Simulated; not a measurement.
PBE against PBE0 for HfF2Cl2, multiplicity 1. Each level is taken at its own relaxed geometries (where no basis is named, def2-TZVP with def2 ECPs; DFT functionals carry a dispersion term only where D3 is named).

The structure compared is the lowest at PBE0 among those that both levels reach and that pass the checks made (modes over 15 cm⁻¹, clear bonding, no singlet with degenerate open orbitals and, where defined, T1 under 0.022 for singlets or 0.03 for open shells and <S²> within 0.1 of the pure value). Its geometry at PBE0:

```xyz
5

Hf    -0.0431    -0.0746     0.0000
F     -0.5964    -1.0330     1.5271
F     -0.5964    -1.0330    -1.5271
Cl     2.2818     0.1097     0.0000
Cl    -1.0459     2.0311     0.0000
```
Charge 0, spin multiplicity 1.

```
quantity                                                                                          PBE   PBE0  PBE − PBE0
----------------------------------------------------------------------------------------------  -----  -----  ----------
C2v saddle (square planar, trans Cl/F, Cl/F; mode on F atoms) above the C2v minimum (kcal/mol)   50.6   50.6         0.0
mean Cl–Hf bond (Å)                                                                             2.343  2.332      +0.011
mean F–Hf bond (Å)                                                                              1.901  1.886      +0.015
highest mode (cm⁻¹)                                                                               646    671         -25
harmonic zero-point energy (kcal/mol)                                                            3.85   3.98       -0.13
```

The saddle's label describes it at PBE0; at PBE it is slightly pyramidal (Cs). Energy differences are electronic, without zero-point terms. The ab initio and DFT runs are restricted. Only some starts were tried; other isomers or loose complexes may lie lower. Modes are matched by rank, not by symmetry. 

PBE0 is itself an approximate functional, so these are differences between two approximations. Differences are taken before rounding.
Like structures have the same bonds, angles within 12° and torsions within 30°; open shells and d-metal species must also agree within 0.045 Å and 12 % in the top mode, and such a diatomic may not be both longer by over 0.015 Å and stiffer by over 3 % at one level, to screen out the grossest mismatches of electronic state.
Spin–orbit coupling is left out, which matters for heavy atoms.
Bonds are judged by distance (1.2 times the sum of covalent radii, 1.32 for bridging hydrogen, 1.5 where pieces are held stiffly; atoms across a flat four-ring of two O, N, S or halogen bridges, and doubly bridged s-block atoms, are not joined).
